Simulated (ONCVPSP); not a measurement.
radium (Ra), ONCV: configuration errors across variants

| Quantity | Value |
| --- | --- |
| Element | radium |
| Generator | ONCVPSP 4.0.1 |
| Type | optimised norm-conserving Vanderbilt (ONCV) |
| Functional | PBEsol |
| Relativity | non-relativistic |
| Frozen core | [Xe] 4f14 5d10 |
| Valence charge | 10 |
| Reference configuration | 6s2 6p6 7s2 |
| Partial waves | 6s+7s: rc 3.00 bohr, ncon 4, nbas 8, qcut 5 1/bohr, 2 projectors; 6p: rc 3.55 bohr, ncon 4, nbas 8, qcut 4.1 1/bohr, 2 projectors, debl 3.9 Ha; d scattering state at 0.21 Ha: rc 3.30 bohr, ncon 3, nbas 8, qcut 2.9 1/bohr, 2 projectors, debl 3.2 Ha |
| Local potential | polynomial inside 2.00 bohr (lpopt 5, dvloc0 0 Ha) |
| Core correction | Teter function, fcfact 5.25, rcfact 1.2 |

In the d channel the program set the typed energies aside and used 0.050, 3.250 Ha.

All-electron excitation energies from the reference (eV): (1) 6s2 6p6 7s1 4.963; (2) 6s2 6p6 7s0 14.033; (3) 6s2 6p6 7s1.5 1.984; (4) 6s2 6p6 7s1 7p1 1.704.

1 further variants failed, have other tests or too few solved ones, and are left out.

A true bound ghost makes a file unfit for plane-wave use even where its test errors are small: the radial tests pick states by their node count and pass the ghost by.

Errors AE − PS in meV (a dash: test not solved or not reliable):

| change | (1) | (2) | (3) | (4) | bound ghosts | GHOST(+) flags above zero |
| --- | --- | --- | --- | --- | --- | --- |
| base | +0.1 | +1.4 | 0.0 | +42 | none | s, p |
| local potential polynomial inside 2.00 bohr (lpopt 5, dvloc0 -2 Ha) | +0.1 | +1.4 | 0.0 | +42 | s | p, d |
| d: nbas 6 | +0.1 | +1.4 | 0.0 | +42 | none | s, p |
| p: rc 3.54 | +0.1 | +1.4 | 0.0 | +42 | none | s, p |

Problem. Give the same row for: local potential polynomial inside 1.95 bohr (lpopt 5, dvloc0 6 Ha).

Solution. +0.1, +1.4, 0.0, +44; bound ghosts: none; GHOST(+) flags above zero: s.

Timing: 5 timed runs behind this needed 4.5 to 5.4 s of wall time each (median 5 s), on one thread (processor not recorded).
